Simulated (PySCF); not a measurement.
## Name the molecule from its bond curve

A diatomic of charge 0 contains Ac. Its quartet curve at PBE0 in a double-zeta basis (spin-free X2C with a Gaussian nucleus, PySCF), in eV from the separated fragments:

(R (Å), E (eV)): (1.905, -2.265), (1.994, -2.920), (2.082, -3.289), (2.148, -3.421), (2.215, -3.456), (2.281, -3.415), (2.370, -3.271), (2.481, -2.997), (2.614, -2.627)

The fit gives ωe = 648 cm⁻¹ and the rotational constant Bₑ = 0.3029 cm⁻¹.

Q: Which atom is the partner?

A: The minimum lies at 2.210 Å, so the reduced mass is 16.8576 u Å² cm⁻¹/(Bₑ·Re²) = 11.39 u. With Ac at 227.03 u the partner weighs about 12.0 u: C. The molecule is AcC.

These are scalar-relativistic numbers at best; spin–orbit coupling would shift them, the dissociation energy most. With d or f electrons several states lie close, and the lowest PBE0 determinant need not be the measured ground state.
